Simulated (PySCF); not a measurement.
C₈H₁₂O.
Numbering: `[O:1]=[CH:2][C@H:3]1[CH:4]=[CH:5][CH2:6][CH2:7][CH2:8][CH2:9]1`

Cartesian coordinates in Å at the GFN2-xTB level; atoms count from 1:
```
atom  x, y, z in Å
O1     3.5149    0.3912   -0.5659
C2     2.7167   -0.3749   -0.1075
C3     1.2592   -0.0968    0.1583
C4     0.8711    1.2835   -0.2829
C5    -0.3151    1.8237   -0.0605
C6    -1.4365    1.1272    0.6514
C7    -1.9029   -0.1389   -0.0771
C8    -0.9819   -1.3395    0.1291
C9     0.4003   -1.1903   -0.5036
H10    3.0150   -1.4080    0.1709
H11    1.1306   -0.1903    1.2465
H12    1.6398    1.8297   -0.8106
H13   -0.5173    2.8237   -0.4169
H14   -2.2809    1.8112    0.7467
H15   -1.1189    0.8523    1.6620
H16   -2.8950   -0.4067    0.2942
H17   -1.9948    0.0724   -1.1444
H18   -0.8693   -1.5240    1.2009
H19   -1.4607   -2.2205   -0.3063
H20    0.2954   -0.9596   -1.5655
H21    0.9212   -2.1484   -0.4192
```

Definitions: NICS(0) = −σiso at the ring centroid; NICS(1) = −σiso and NICS(1)zz = −σzz at ±1 Å along the ring normal z. Level: GIAO PBE0/pcSseg-1 (PySCF, non-relativistic, gas phase) on the GFN2-xTB geometry, one conformer.

Ring bond lengths (Å), with Mayer bond orders in brackets: C3–C4 1.500 (0.98), C4–C5 1.322 (1.94), C5–C6 1.500 (1.05), C6–C7 1.533 (1.03), C7–C8 1.527 (1.04), C8–C9 1.527 (1.04), C9–C3 1.540 (0.97).

Problem. Give the NICS values of each ring in ppm.

Solution. 
```json
{"ring": "C3–C4–C5–C6–C7–C8–C9", "type": "7-membered carbocycle; formal bonds 1 double, 6 single", "NICS(0)": "-0.7", "NICS(1), two faces": "-1.3 / -2.4", "NICS(1)zz, two faces": "5.1 / 2.9", "rms pucker (Å)": "0.29", "centre to ring atoms, mean (Å)": "1.63"}
```

Problem. What can be read from them?

Solution. 
- C3–C4–C5–C6–C7–C8–C9: mean NICS(1)zz 4.0 ppm, deshielded. C3, C6, C7, C8, C9 have four or more neighbours; no verdict on aromaticity is drawn.

Problem. At the first NICS(1) probe listed for ring C3–C4–C5–C6–C7–C8–C9, 1 Å off the ring, how large is the induced field along the normal in 11.7 T applied along it?

Solution. NICSzz × B0 = 5.1 ppm × 11.7 T = 60 μT, along the applied field.

Problem. Give the inner angles of the rings and the Hirshfeld charges of the ring atoms.

Solution. 
- C3–C4–C5–C6–C7–C8–C9: C3 112.5° (-0.033 e), C4 124.0° (-0.057 e), C5 124.1° (-0.046 e), C6 112.7° (-0.069 e), C7 113.7° (-0.066 e), C8 114.4° (-0.065 e), C9 113.3° (-0.063 e); sum 814.6° against 900° for a flat convex ring.

Problem. How shielded are the nuclei of the rings and their hydrogens (means over atoms taken as equivalent)?

Solution. 
```json
{"atoms": "C3", "environment": "sp3 carbon next to a carbonyl", "σ isotropic (ppm)": "130.5", "principal values of the symmetric part, first atom (ppm)": "103.6, 139.1, 148.8"}
{"atoms": "C4", "environment": "alkene CH carbon", "σ isotropic (ppm)": "48.9", "principal values of the symmetric part, first atom (ppm)": "-69.6, 53.8, 162.6"}
{"atoms": "C5", "environment": "alkene CH carbon", "σ isotropic (ppm)": "45.2", "principal values of the symmetric part, first atom (ppm)": "-72.2, 51.2, 156.5"}
{"atoms": "C6", "environment": "allylic carbon", "σ isotropic (ppm)": "154.3", "principal values of the symmetric part, first atom (ppm)": "142.5, 154.8, 165.4"}
{"atoms": "C7", "environment": "ring CH2 carbon", "σ isotropic (ppm)": "157.1", "principal values of the symmetric part, first atom (ppm)": "148.8, 154.7, 167.8"}
{"atoms": "C8", "environment": "ring CH2 carbon", "σ isotropic (ppm)": "148.7", "principal values of the symmetric part, first atom (ppm)": "143.6, 150.7, 151.9"}
{"atoms": "C9", "environment": "ring CH2 carbon", "σ isotropic (ppm)": "156.5", "principal values of the symmetric part, first atom (ppm)": "147.5, 156.6, 165.5"}
{"atoms": "H11", "environment": "methine hydrogen", "σ isotropic (ppm)": "28.92", "principal values of the symmetric part, first atom (ppm)": "26.5, 27.8, 32.4"}
{"atoms": "H12", "environment": "vinylic hydrogen", "σ isotropic (ppm)": "24.76", "principal values of the symmetric part, first atom (ppm)": "21.9, 24.4, 28.0"}
{"atoms": "H13", "environment": "vinylic hydrogen", "σ isotropic (ppm)": "25.24", "principal values of the symmetric part, first atom (ppm)": "22.5, 25.8, 27.4"}
{"atoms": "H14", "environment": "methylene hydrogen", "σ isotropic (ppm)": "29.40", "principal values of the symmetric part, first atom (ppm)": "24.3, 27.9, 36.0"}
{"atoms": "H15", "environment": "methylene hydrogen", "σ isotropic (ppm)": "29.62", "principal values of the symmetric part, first atom (ppm)": "27.3, 27.8, 33.7"}
{"atoms": "H16", "environment": "methylene hydrogen", "σ isotropic (ppm)": "29.96", "principal values of the symmetric part, first atom (ppm)": "24.6, 28.6, 36.7"}
{"atoms": "H17", "environment": "methylene hydrogen", "σ isotropic (ppm)": "30.59", "principal values of the symmetric part, first atom (ppm)": "27.2, 28.8, 35.8"}
```

The list is cut; further classes of hydrogen are left out.

The PBE0/pcSseg-1 NMR shielding run behind this (21 atoms in its input) took 39 s on one thread (processor not recorded).
